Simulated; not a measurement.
Cs III, configuration [Kr] 4d8 5s2 5p5 5d2 (not the ground configuration). Calculated with a radial shooting solver on a logarithmic mesh with Libxc functionals: scalar-relativistic Kohn-Sham, PBE, spin-unpolarised, spherical densities, finite nucleus; Fermi nuclear charge, rms radius 4.8041 fm.

Local quantities along the radius. ELF = 1/(1 + alpha^2) is the electron localisation function; alpha = (tau - tau_W)/tau_unif compares the Pauli kinetic energy density with that of the uniform gas. tau is taken from the large components.

```
   r/bohr * ELF (the largest magnitude, 0.999, reaches the edge; | marks zero)
  0.00091 |                                                      *
 0.001233 |                                                      *
 0.001658 |                                                      *
 0.002247 |                                                      *
 0.003021 |                                                      *
 0.004095 |                                                      *
 0.005549 |                                                      *
 0.007461 |                                                      *
  0.01011 |                                                      *
  0.01359 |                                                     *
  0.01842 |                                                 *
  0.02477 |                                    *
  0.03357 |                   *
   0.0455 |                   *
  0.06117 |                                 *
   0.0829 |                                        *
   0.1115 |                              *
   0.1511 |                 *
   0.2047 |                                *
   0.2752 |                                         *
    0.373 |                    *
   0.5015 |               *
   0.6797 |                                        *
   0.9212 |                           *
    1.239 |            *
    1.679 |                                   *
    2.257 |                                *
    3.058 |         *
    4.112 |*
    5.573 *
    7.553 *
```

On this mesh the ELF has minima near r = 0.039, 0.15, 0.43, 1.2 bohr, which separate the shells, and maxima near 0.083 (0.75), 0.28 (0.76), 0.68 (0.75), 1.9 (0.70).

Self-consistent cycle (total energy in hartree, residual of the potential): 1: -7778.003343, 5e+00; 2: -7778.905161, 3e+00; 3: -7779.198295, 4e-01; 4: -7779.204525, 3e-02; 5: -7779.206084, 2e-02; 6: -7779.206181, 1e-03; 7: -7779.206174, 4e-04; 8: -7779.206172, 6e-06; 9: -7779.206172, 6e-06; 10: -7779.206172, 3e-06; 11: -7779.206172, 2e-07; 12: -7779.206172, 6e-08; 13: -7779.206172, 2e-09.

Time and hardware: the calculation behind this took 0.12 s of wall time on one thread (processor not recorded).
